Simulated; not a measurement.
Reactions of C2H9NOSi (`CN[SiH2]OC`).

Isolated molecules relaxed with PBE0-D4/def2-TZVP; ΔE leaves out vibrations. CCSD(T)/CBS is the MP2 limit (def2-TZVPP, def2-QZVPP) plus CCSD(T) − MP2 in def2-TZVPP, frozen cores. This one scheme is used for every species. Functionals use def2-TZVPP. B3LYP here is the variant with VWN-RPA as its local correlation; programs differ in this. Triplets are unrestricted, without spin–orbit coupling. For Ge, Se outer-core shells are correlated without core-valence functions, which leaves a few kJ/mol of doubt a bond. Scalar relativity is left out up to krypton. One conformer a species, not always the lowest.

| reaction | B2PLYP (kJ/mol) | ωB97X-V (kJ/mol) | HF/CBS(def2) (kJ/mol) | B3LYP-D4 (kJ/mol) |
| --- | --- | --- | --- | --- |
| `CN[SiH2]OC` + `FB(Cl)[SeH]` → `C[Se]B(F)Cl` + `CO[SiH2]N` | -42 | -38 | -35 | -39 |
| `CN[SiH2]OC` → `[CH2]` (triplet) + `CN[SiH2]O` | 374 | 397 | 244 | 381 |
| `CN[SiH2]OC` + `S[SiH2]Cl` → `CO[SiH2]S[SiH2]Cl` + CH₃NH₂ | 2 | -4 | 9 | -5 |
| `CN[SiH2]OC` + CH₃NH₂ → `CN[SiH2]NC` + CH₃OH | 49 | 47 | 53 | 47 |
| `CN[SiH2]OC` + `C[Si](N)(O)Cl` → `CO[Si](C)(N)Cl` + `CN[SiH2]O` | 0 | 0 | 1 | 0 |
| `CN[SiH2]OC` + `[OH][GeH3]` → `CO[SiH2][O][GeH3]` + CH₃NH₂ | -58 | -56 | -74 | -57 |
| `CN[SiH2]OC` + `FC(F)(F)[SeH]` → `CO[SiH2][SeH]` + `CNC(F)(F)F` | -52 | -56 | -68 | -47 |
| `CN[SiH2]OC` + `[NH2][ZnH]` → `CN[SiH2]N` + `C[O][ZnH]` | 27 | 28 | 22 | 27 |
| `CN[SiH2]OC` + `BN` → `BN[SiH2]NC` + CH₃OH | 57 | 56 | 57 | 57 |
| `CN[SiH2]OC` + `F[SiH2]S[SiH2]Cl` → `CO[SiH2]S[SiH2]Cl` + `CN[SiH2]F` | -8 | -10 | -7 | -12 |

(1) Give the CCSD(T)/CBS values in the same order. (Best estimate.)

Largest T1 diagnostic: 0.017, for `C[O][ZnH]`.

## Answers

(1) The calculation gave: -43, 380, -6, 46, 0, -58, -54, 29, 52, -10 kJ/mol.

Wall-clock times of runs on species here (3 to 15 atoms): PBE0-D4/def2-TZVPP single point (25 runs), 0.4 to 7 s each on 2 to 4 threads, plus one NVIDIA H100 GPU for 4 of the runs; PBE0-D4/def2-TZVP vibrational analysis (17 runs), 1.9 s to 3.2 min each on 2 to 4 threads. They ran on various AMD EPYC, Arm Neoverse and Intel Xeon processors (where recorded). Some hosts and some GPUs were shared, and the program was a development build.
